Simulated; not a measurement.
Results of a calculation; reference values are marked as such.
Dynamic dipole polarisability and lines of the uranium ion U6+, [Rn]. Level of theory: scalar-relativistic Kohn-Sham, LDA (Slater exchange, Perdew-Wang correlation), spin-unpolarised, spherical densities, finite nucleus; Fermi nuclear charge, rms radius of each element as measured or else 0.836 A^(1/3) + 0.57 fm (a radial shooting solver on a logarithmic mesh with Libxc functionals). Time-dependent linear response with the Hartree and adiabatic LDA kernel, continuum included through the Sternheimer equations, no spin-orbit coupling, so fine structure and intercombination lines are absent. Lines are the poles of the dipole polarisability below minus the highest occupied eigenvalue, found on a grid refined at the orbital gaps; the lowest seven at most are given, and weak or close lines can be missed. The first line takes the name of the lowest orbital gap if no other gap lies below it; otherwise a line is named after a gap within 0.6 % of it, if that gap stands alone.

photon energy (eV),alpha (bohr^3)
0,4.970
1.417,4.976
7.083,5.140
12.750,5.577
18.416,6.468
24.083,8.396
29.749,14.22
35.416,-40.27
41.082,-13.62
46.749,-5.010
52.415,-2.327
58.082,-1.516
63.748,-1.280
69.415,-1.190
75.081,-1.342
80.748,-0.2509

Lines (eV, oscillator strength): 34.875 (35.55 nm, 6p-6d), f = 3.32; 37.133 (33.39 nm, unassigned), f = 3.94; 57.701 (21.49 nm, unassigned), f = 0.142; 58.798 (21.09 nm, unassigned), f = 0.278; 68.078 (18.21 nm, 6p-8d), f = 0.0104; 68.532 (18.09 nm, unassigned), f = 0.0910; 73.812 (16.80 nm, 6p-9d), f = 0.0436. Higher lines, where found, are left out when the end of the mesh affects them. Those listed give 85 % of the static polarisability (sum of f/w^2). Orbital energy gaps for comparison: 6p-6d 29.791 eV; 6p-7s 36.527 eV; 6p-7d 57.105 eV; 6p-8s 58.733 eV; 6p-8d 67.901 eV.

Time and hardware: the calculation behind this took 12 s on one thread (processor not recorded).
